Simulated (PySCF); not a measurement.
## Y(III) with different ligands

Computed with PySCF 2.14.0, PBE0, def2-SVP on the ligands, density fitting, scalar-relativistic core potentials, no spin-orbit coupling, vacuum. The metal has def2-SVP with ECP28. Each complex is relaxed within the symmetry of a template of the same shape. Distances are means of the shortest metal–ligand contacts, charges and spins Mulliken's; removal energies are rigid, with the ligand's formal charge and no counterpoise, so too large; for an anion taken off a cation in vacuum most of it is the attraction of opposite charges, and multiply charged cations can part far more cheaply with an electron moved from ligand to metal. Ligands: NC cyanide bound by N.

| complex | point group | M–first ligand (Å) | charge on M (e) | dipole (D) | HOMO–LUMO gap (eV) | removal of one first-named ligand (eV) | strongest infrared band, degenerate modes summed (cm⁻¹) | unstable modes (below −25 cm⁻¹) |
| --- | --- | --- | --- | --- | --- | --- | --- | --- |
| Y(CN)3 | D3h | 2.319 | 1.36 | 0.00 | 6.18 | 9.06 | 408 | 0 |
| Y(CH3)3 | C3 | 2.340 | 1.10 | 3.89 | 4.58 | 9.57 | 488 | 0 |
| Y(OH)3 | D3h | 2.027 | 0.97 | 0.01 | 6.38 | 11.36 | 486 | 0 |
| Y(NC)3 | D3h | 2.174 | 1.26 | 0.00 | 5.32 | 9.15 | 2131 | 0 |
| Y(SH)3 | C1, nearly C3h | 2.546 | 0.73 | 0.11 | 5.09 | 9.25 | 344 | 0 |

Question: What does the calculation give for Y(NH2)3?

Answer: point group: nearly D3h, M–first ligand (Å): 2.152, charge on M (e): 0.83, dipole (D): 0.01, HOMO–LUMO gap (eV): 5.05, removal of one first-named ligand (eV): 10.75, strongest infrared band, degenerate modes summed (cm⁻¹): 533, unstable modes (below −25 cm⁻¹): 0.
```xyz
10

Y     0.0040   -0.0065   -0.0110
N     2.1460   -0.0059   -0.2219
H     2.7723   -0.8113   -0.2314
H     2.7538    0.8072   -0.3287
N    -1.0737    1.8549   -0.0111
H    -2.0800    1.9933    0.0890
H    -0.6808    2.7928   -0.0965
N    -1.0695   -1.8563    0.2244
H    -2.0788   -1.9641    0.3309
H    -0.6933   -2.8041    0.2563
```

Moved off a saddle point of the template and relaxed again: Y(CH3)3, Y(NH2)3, Y(SH)3. One start shape was tried for each, so a minimum needn't be the lowest isomer.

Timing: 24 timed runs behind this (inputs of 7 to 13 atoms) took 0.6 s to 3.6 min of wall time each (median 26 s), on 2 threads of various AMD EPYC and Arm Neoverse processors. The hosts were shared with other jobs.
